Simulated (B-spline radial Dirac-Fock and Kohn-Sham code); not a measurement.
## Form factor and incoherent scattering function of Cm⁵⁸⁺

System: Cm⁵⁸⁺, configuration 1s2 2s2 2p6 3s2 3p6 3d10 4s2 4p6 4d2.

Level of theory: configuration-average Dirac-Fock orbitals; a B-spline atomic structure program. f₀ is the Fourier transform of the spherical electron density, S the Waller-Hartree incoherent function, and s = sin θ/λ.

```
s (Å⁻¹)      f₀       S
      0  38.000   0.000
   0.05  37.976   0.023
    0.1  37.903   0.091
   0.15  37.782   0.204
    0.2  37.615   0.361
   0.25  37.401   0.558
    0.3  37.143   0.796
   0.35  36.842   1.070
    0.4  36.500   1.378
   0.45  36.119   1.717
    0.5  35.702   2.084
    0.6  34.768   2.887
    0.7  33.722   3.760
    0.8  32.586   4.679
    0.9  31.385   5.622
      1  30.142   6.572
    1.1  28.880   7.515
    1.2  27.619   8.442
    1.4  25.170  10.224
    1.6  22.901  11.897
    1.8  20.874  13.452
      2  19.106  14.887
    2.5  15.671  17.944
      3  13.163  20.360
    3.5  11.115  22.370
      4   9.367  24.131
      5   6.828  27.079
      6   5.471  29.349
```

f₀ starts at the number of electrons, 38, and has fallen to half at s ≈ 2.02 Å⁻¹. The sum of ⟨r²⟩ over the electrons is 1.318 bohr².

Values without a named source are computed, but for edge energies of neutral atoms, which are taken from tables.
